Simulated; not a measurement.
Program: an electronic-structure code. Geometries: PBE0-D4/def2-TZVP. ΔE: electronic, gas phase. CCSD(T)/CBS adds triple-zeta CCSD(T) − MP2 to the extrapolated MP2 energy (def2 sets, frozen cores). This one scheme is used for every species. DFT in def2-TZVPP. Elements past krypton have def2 core potentials. For Mo outer-core shells are correlated without core-valence functions, which leaves a few kJ/mol of doubt a bond. Each species was taken in one conformer, which may not be the lowest.

Reaction (ligand exchange at a Mo–O bond): `C[O][Mo](=[O])(=[O])[F]` + NH₃ → `[NH2][Mo](=[O])(=[O])[F]` + CH₃OH

`C[O][Mo](=[O])(=[O])[F]`:

Z-matrix (Å, degrees):
```
C
O 1 1.410
H 1 1.093 2 111.0
H 1 1.092 2 108.6 3 -120.4
H 1 1.092 2 108.9 3 120.8
Mo 2 1.837 1 137.9 3 -5.2
O 6 1.674 2 109.4 1 -122.0
O 6 1.673 2 108.6 1 -4.4
F 6 1.849 2 110.2 1 116.6
```

NH₃:

Cartesian coordinates in Å:
```
N -0.264 -0.061 -0.077
H 0.348 -0.862 -0.171
H 0.131 0.682 -0.640
H -0.215 0.240 0.888
```

`[NH2][Mo](=[O])(=[O])[F]`:

Z-matrix (Å, degrees):
```
Mo
O 1 1.674
O 1 1.674 2 110.5
N 1 1.914 2 108.1 3 -118.1
F 1 1.852 2 110.0 3 121.6
H 4 1.010 1 123.3 2 -22.3
H 4 1.010 1 123.3 2 141.9
```

CH₃OH:

Z-matrix (Å, degrees):
```
C
O 1 1.409
H 1 1.097 2 112.4
H 1 1.090 2 107.0 3 -118.5
H 1 1.097 2 112.4 3 123.0
H 2 0.959 1 108.5 3 -61.6
```

Question: Is it downhill or uphill in electronic energy at CCSD(T)/CBS, and by how much? (Best estimate.)

Answer: the program gave: Uphill: ΔE = +35.2 kJ/mol.

Question: What do these levels give: LDA (SPW92), r2SCAN-D4, BLYP, CCSD/def2-SVP, CCSD(T)/def2-SVP, SCS-MP2/def2-QZVPP? (An estimate is asked.)

Answer: the program gave: LDA (SPW92) 34.4, r2SCAN-D4 40.6, BLYP 39.3, CCSD/def2-SVP 37.0, CCSD(T)/def2-SVP 40.3, SCS-MP2/def2-QZVPP 38.2 kJ/mol.

Largest T1 diagnostic among the species: 0.024, so the coupled-cluster value is less sure than usual.

From r2SCAN to r2SCAN0 (25 % exact exchange), in def2-TZVPP and without D4, ΔE moves by −4.8 kJ/mol. At CCSD(T), def2-SVP lies +5.1 kJ/mol from the extrapolated value and def2-TZVPP +0.9 kJ/mol.

Wall-clock times of runs on species here (4 to 9 atoms): PBE0-D4/def2-TZVPP single point (4 runs), 0.46 to 3.7 s each on 2 to 4 threads; r2SCAN-D4/def2-TZVPP single point (4 runs), 1.4 to 6.5 s each on 2 to 4 threads; PBE0-D4/def2-TZVP relaxation (4 runs), 2.4 to 48 s each on 2 to 4 threads; MP2/def2-QZVPP single point (2 runs), 13 to 24 s each on 4 threads; CCSD(T)/def2-TZVPP single point (4 runs), 1.6 s to 8.4 min each on 2 to 4 threads; PBE0-D4/def2-TZVP vibrational analysis (4 runs), 7.5 s to 2.7 min each on 2 to 4 threads. They ran on AMD EPYC 7R13 or Arm Neoverse V1 (where recorded). Some hosts were shared, and the program was a development build.
